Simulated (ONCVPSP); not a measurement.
# Before and after: ONCV potential for No (Z = 102)

| Item | Value |
| --- | --- |
| Element | nobelium (No) |
| Generator | ONCVPSP 4.0.1 |
| Type | optimised norm-conserving Vanderbilt (ONCV) |
| Functional | PBE |
| Relativity | fully relativistic |
| Frozen core | [Xe] 4f14 5d10 |
| Valence charge | 24 |
| Reference configuration | 5f14 6s2 6p6 7s2 |
| Partial waves | 6s+7s: rc 2.20 bohr, ncon 3, nbas 6, qcut 4.2 1/bohr, 2 projectors; 6p: rc 2.25 bohr, ncon 4, nbas 8, qcut 6.5 1/bohr, 1 projector; d scattering state at 0.4 Ha: rc 1.85 bohr, ncon 5, nbas 10, qcut 5.3 1/bohr, 1 projector; 5f: rc 1.30 bohr, ncon 4, nbas 8, qcut 13 1/bohr, 3 projectors, debl 1.8 Ha |
| Local potential | polynomial inside 1.10 bohr (lpopt 4, dvloc0 3 Ha) |
| Core correction | Teter function, fcfact 2.5, rcfact 1.4 |

Open shells are filled in proportion to 2j + 1.

In the d channel the program set the typed energies aside and used 0.050 Ha (j = l + 1/2; the other j can differ).

All-electron outer shells of the reference configuration (PBE, scalar-relativistic, ld1.x):

```json
{"shell": "6s", "level (eV)": "-64.01", "outermost node (bohr)": "0.64", "outermost maximum (bohr)": "1.09"}
{"shell": "6p", "level (eV)": "-25.60", "outermost node (bohr)": "0.73", "outermost maximum (bohr)": "1.35"}
{"shell": "5f", "level (eV)": "-5.78", "outermost node (bohr)": "0.36", "outermost maximum (bohr)": "0.79"}
{"shell": "7s", "level (eV)": "-4.13", "outermost node (bohr)": "1.45", "outermost maximum (bohr)": "3.12"}
```

Change: s: qcut 5.3; p: qcut 8.2; d: qcut 6.7; f: qcut 16.4.

Cutoffs: the cutoffs (Ha) at which the residual kinetic energy of the hardest occupied pseudo-wave falls to 1 and 0.1 mHa per electron; they do not see the model core or the augmentation charge, which bear on the density cutoff. Errors are all-electron minus pseudo energies relative to the spin-unpolarised reference configuration.

Question: How do hardness, ghosts and transferability respond?

Answer: The potential gets harder (69 Ha and 76 Ha → 85 Ha and 96 Ha); of the 3 tests that both files solve, the error grows in 0 and shrinks in 1 by more than 15 % and 0.3 meV (median size 1.7 → 1.9 meV); neither file shows a bound ghost.

| quantity | base | changed |
| --- | --- | --- |
| cutoff, loose | 69 Ha | 85 Ha |
| cutoff, tight | 76 Ha | 96 Ha |
| loose cutoff by channel | s 5.0 Ha, p 12 Ha, f 69 Ha | s 8.2 Ha, p 17 Ha, f 85 Ha |
| bound ghosts | none | none |
| GHOST(+) flags under 300 eV | p3/2 at 29.2 eV, s at 29.2 eV | s at 40.4 eV |
| tests with a reliable result | 3 of 4 | 3 of 4 |
| error for 5f14 6s2 6p6 7s1, meV [ΔE 6.91 eV] | +1.0 | +0.9 |
| error for 5f14 6s2 6p6 7s0, meV [ΔE 19.87 eV] | +1.7 | +1.9 |
| error for 5f13 6s2 6p6 7s0, meV [ΔE 48.20 eV] | +74 | +31 |
| s: phases at 2.23 bohr within 0.05 rad from the reference energy up to (Ha; the scan ends near 5) | 0.9 | 1.3 |
| p3/2: phases at 2.29 bohr within 0.05 rad from the reference energy up to (Ha; the scan ends near 5) | 0.2 | 0.4 |
| p1/2: phases at 2.29 bohr within 0.05 rad from the reference energy up to (Ha; the scan ends near 5) | -0.2 | -0.1 |
| d5/2: phases at 1.88 bohr within 0.05 rad from the reference energy up to (Ha; the scan ends near 5) | 1.8 | 1.9 |
| d3/2: phases at 1.88 bohr within 0.05 rad from the reference energy up to (Ha; the scan ends near 5) | 2.1 | 2.2 |
| f7/2: phases at 1.32 bohr within 0.05 rad from the reference energy up to (Ha; the scan ends near 5) | to the end of the scan | to the end of the scan |
| f5/2: phases at 1.32 bohr within 0.05 rad from the reference energy up to (Ha; the scan ends near 5) | to the end of the scan | to the end of the scan |
| rms error of d²Exc/dni dnj with the model core, mHa | 3.42 | 3.43 |

Timing: of two timed runs behind this, the shorter took 8.4 s of wall time and the longer 9.1 s, on one thread (processor not recorded).
